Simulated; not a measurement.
Initial-state core-level shifts of the einsteinium ion Es2+ when its valence configuration changes from [Rn] 5f11. All-electron calculation, scalar-relativistic Kohn-Sham, PBE, spin-unpolarised, spherical densities, finite nucleus; Fermi nuclear charge, rms radius 5.85 fm (estimated from 0.836 A^(1/3) + 0.57 fm). Program: a radial shooting solver on a logarithmic mesh with Libxc functionals. Shifts are changes of the shell-averaged eigenvalues in eV (positive: less bound); the change of the density at the nucleus, which sets a Mossbauer isomer shift, is in e/bohr^3, on a base of 1.256e+07.

| valence | 1s | 2p | 4f | 5d | density at nucleus |
|---|---|---|---|---|---|
| 5f10 7p1 | -8.542 | -8.807 | -9.081 | -8.680 | +159 |
| 5f9 7p2 | -17.695 | -18.281 | -18.854 | -17.853 | +352 |
| 5f10.5 6d0.5 | -2.620 | -2.722 | -2.875 | -2.673 | +70 |
| 5f9 6d2 | -10.953 | -11.413 | -12.082 | -11.043 | +309 |
| 5f9 7s2 | -14.479 | -15.093 | -15.670 | -14.678 | +1283 |
| 5f10.5 7s0.5 | -3.348 | -3.481 | -3.617 | -3.437 | +272 |
| 5f8 6d2 7p1 | -20.283 | -21.082 | -22.094 | -20.304 | +512 |
| 5f10 6d1 | -5.323 | -5.537 | -5.853 | -5.411 | +145 |
| 5f10 7s1 | -6.891 | -7.172 | -7.450 | -7.045 | +575 |

Time and hardware: 10 timed runs behind this took 0.23 to 0.25 s of wall time each (median 0.24 s), on one thread of Arm Neoverse N1. The hosts were shared with other jobs, which can slow a run.
